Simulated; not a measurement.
Reactions of CH5BClNSi (`Cl[SiH]1BCN1`).

Calculated with an electronic-structure code (gas phase, PBE0-D4/def2-TZVP geometries, no zero-point term in ΔE). CCSD(T)/CBS is the MP2 limit (def2-TZVPP, def2-QZVPP) plus CCSD(T) − MP2 in def2-TZVPP, frozen cores. This one scheme is used for every species, atoms too. DFT in def2-TZVPP. B3LYP here is the variant with VWN-RPA as its local correlation; programs differ in this. Open shells (•) are unrestricted, without spin–orbit coupling. Spin–orbit coupling would lower the free atoms: a little for B, C, Cl, Si. Each species was taken in one conformer, which may not be the lowest.

| reaction | CCSD(T)/CBS(def2) (kJ/mol) |
| --- | --- |
| `Cl[SiH]1BCN1` → B• + C• + Cl• + 5 H• + N• + Si• | 3548 |
| `Cl[SiH]1BCN1` → `Cl[SiH2]B1CN1` | ? |
| `Cl[SiH]1BCN1` + `C=[C](O)[AlH2]` → `B1CN[SiH2]1` + `O/[C]([AlH2])=C\Cl` | 154 |
| `Cl[SiH]1BCN1` + H₂ → `B1CN[SiH2]1` + HCl | 96 |

(1) Fill in the missing values. (An estimate is asked.)

Largest T1 diagnostic: 0.014, for B•.

## Answers

(1) The program gave: `Cl[SiH]1BCN1` → `Cl[SiH2]B1CN1`: +5.0 kJ/mol.

Wall times of runs on species here (2 to 10 atoms): CCSD(T)/def2-QZVPP single point (2 runs), 0.15 to 0.95 s each on 2 threads; PBE0-D4/def2-TZVP vibrational analysis (5 runs), 0.15 s to 2.4 min each on 2 to 4 threads. The processor was Arm Neoverse V2 (where recorded). Some hosts were shared, and the program was a development build.
